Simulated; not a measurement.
The structure below was handed to an optimiser as a first guess. TaO2(OH), start shape: trigonal planar.

```xyz
5

Ta     0.2906     0.5033     0.1758
O      2.3326     0.5033     0.1758
O     -0.7304     2.2717     0.1758
O     -0.8439    -1.4616     0.1758
H     -1.0488    -1.8166    -0.7033
```
Charge 0, spin multiplicity 1.

Level of theory: B3LYP (VWN5)-D3(BJ)/def2-TZVP with def2 ECPs, restricted.

After 10 energy evaluations the energy has fallen by 99.7 kcal/mol and the intended bonds are there, in a shape that is pyramidal, angles summing to 326°. The end point (Cs): first-order saddle, 198i cm⁻¹. The lowest imaginary mode moves mainly H5. The symmetry of the start probably held the run here.
Followed downhill from there, the structure relaxes by a further 0.36 kcal/mol and now the bonds are those of the previous point, in a shape that is pyramidal, angles summing to 326° (now against before: sorted bond angles differing by up to 10°; H–O–Ta–O torsions 2/116° against 58°). The end point (C1): minimum.

Final geometry:
Bonds (Å): Ta1–O2 1.748, Ta1–O3 1.747, Ta1–O4 1.927, O4–H5 0.960; angles (°): O2–Ta1–O3 107.5, O2–Ta1–O4 109.2, O3–Ta1–O4 109.7, Ta1–O4–H5 129.8.

Spin–orbit coupling is left out, which matters for heavy atoms. Bonds are judged by distance (1.2 times the sum of covalent radii, 1.32 for bridging hydrogen, 1.5 where pieces are held stiffly; atoms across a flat four-ring of two O, N, S or halogen bridges, and doubly bridged s-block atoms, are not joined).
